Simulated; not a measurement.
Reactions of `[CH3][Al]([NH2])[Cl]`.

Isolated molecules relaxed with PBE0-D4/def2-TZVP; ΔE leaves out vibrations. CBS: MP2 limit from def2 TZ/QZ plus the TZ coupled-cluster correction, frozen cores. This one scheme is used for every species. Double bonds are as drawn, so ΔE can hold a change between cis and trans. DFT in def2-TZVPP. B3LYP here is the variant with VWN-RPA as its local correlation; programs differ in this. def2 core potentials past Kr. For Br, Ga, In, Mg, Se outer-core shells are correlated without core-valence functions, which leaves a few kJ/mol of doubt a bond. Scalar relativity is left out up to krypton. One conformer a species, not always the lowest.

```json
{"reaction": "`[CH3][Al]([NH2])[Cl]` + H₂ → `[NH2][AlH][Cl]` + CH₄", "CCSD/CBS(def2) (kJ/mol)": "-24", "B3LYP-D4 (kJ/mol)": "-23", "r2SCAN-D4 (kJ/mol)": "-18", "B2PLYP (kJ/mol)": "-26"}
{"reaction": "`[CH3][Al]([NH2])[Cl]` + `[CH3][In]([SH])[SH]` → `[CH3][Al]([CH3])[Cl]` + `[NH2][In]([SH])[SH]`", "CCSD/CBS(def2) (kJ/mol)": "77", "B3LYP-D4 (kJ/mol)": "79", "r2SCAN-D4 (kJ/mol)": "78", "B2PLYP (kJ/mol)": "79"}
{"reaction": "`[CH3][Al]([NH2])[Cl]` + `NBN` → `[NH2][Al]([NH2])[Cl]` + `CBN`", "CCSD/CBS(def2) (kJ/mol)": "4", "B3LYP-D4 (kJ/mol)": "9", "r2SCAN-D4 (kJ/mol)": "9", "B2PLYP (kJ/mol)": "8"}
{"reaction": "`[CH3][Al]([NH2])[Cl]` + `BC(F)C[SiH3]` → `[NH2][Al]([Cl])[CH2][SiH3]` + `BC(C)F`", "CCSD/CBS(def2) (kJ/mol)": "-18", "B3LYP-D4 (kJ/mol)": "-16", "r2SCAN-D4 (kJ/mol)": "-13", "B2PLYP (kJ/mol)": "-16"}
{"reaction": "`[CH3][Al]([NH2])[Cl]` + `O/C(Cl)=[CH]/[GaH2]` → `[NH2][Al]([Cl])[Cl]` + `C/C(O)=[CH]/[GaH2]`", "CCSD/CBS(def2) (kJ/mol)": "-199", "B3LYP-D4 (kJ/mol)": "-189", "r2SCAN-D4 (kJ/mol)": "-190", "B2PLYP (kJ/mol)": "-192"}
{"reaction": "`[CH3][Al]([NH2])[Cl]` + CH₃NH₂ → `C[NH][Al]([CH3])[Cl]` + NH₃", "CCSD/CBS(def2) (kJ/mol)": "2", "B3LYP-D4 (kJ/mol)": "0", "r2SCAN-D4 (kJ/mol)": "1", "B2PLYP (kJ/mol)": "2"}
{"reaction": "`[CH3][Al]([NH2])[Cl]` + `C[Se][SiH2]S` → `[NH2][Al]([SH])[Cl]` + `C[SiH2][Se]C`", "CCSD/CBS(def2) (kJ/mol)": "-42", "B3LYP-D4 (kJ/mol)": "-38", "r2SCAN-D4 (kJ/mol)": "-39", "B2PLYP (kJ/mol)": "-40"}
{"reaction": "`[CH3][Al]([NH2])[Cl]` + HBr → `[CH3][Al]([Cl])[Br]` + NH₃", "CCSD/CBS(def2) (kJ/mol)": "-71", "B3LYP-D4 (kJ/mol)": "-65", "r2SCAN-D4 (kJ/mol)": "-70", "B2PLYP (kJ/mol)": "-66"}
{"reaction": "`[CH3][Al]([NH2])[Cl]` + `C[O][Mg][Br]` → `[NH2][Al]([Cl])[Br]` + `C[O][Mg][CH3]`", "CCSD/CBS(def2) (kJ/mol)": "63", "B3LYP-D4 (kJ/mol)": "65", "r2SCAN-D4 (kJ/mol)": "68", "B2PLYP (kJ/mol)": "65"}
{"reaction": "`[CH3][Al]([NH2])[Cl]` + `[AlH3]` → `[CH3][Al]([NH2])[AlH2]` + HCl", "CCSD/CBS(def2) (kJ/mol)": "172", "B3LYP-D4 (kJ/mol)": "173", "r2SCAN-D4 (kJ/mol)": "174", "B2PLYP (kJ/mol)": "176"}
```

Task: Give the CCSD(T)/CBS values in the same order. (Estimate.)

Result: The calculation gave: -20, 76, 5, -16, -195, 0, -41, -71, 61, 170 kJ/mol.

Largest T1 diagnostic: 0.014, for `[NH2][In]([SH])[SH]`.

Wall-clock times of runs on species here (2 to 13 atoms): PBE0-D4/def2-TZVPP single point (30 runs), 0.05 to 6.5 s each; r2SCAN-D4/def2-TZVPP single point (30 runs), 0.2 to 10 s each; B3LYP-D4/def2-TZVPP single point (30 runs), 0.1 to 10 s each; PBE0-D4/def2-TZVP relaxation (30 runs), 0.15 s to 1.9 min each; CCSD(T)/def2-TZVPP single point (30 runs), 0.1 s to 6.6 min each; PBE0-D4/def2-TZVP vibrational analysis (27 runs), 0.15 s to 5.4 min each. They ran on 2 to 4 threads of various AMD EPYC, Arm Neoverse and Intel Xeon processors (where recorded). Some hosts were shared, so the times are rough. The program was a development build.
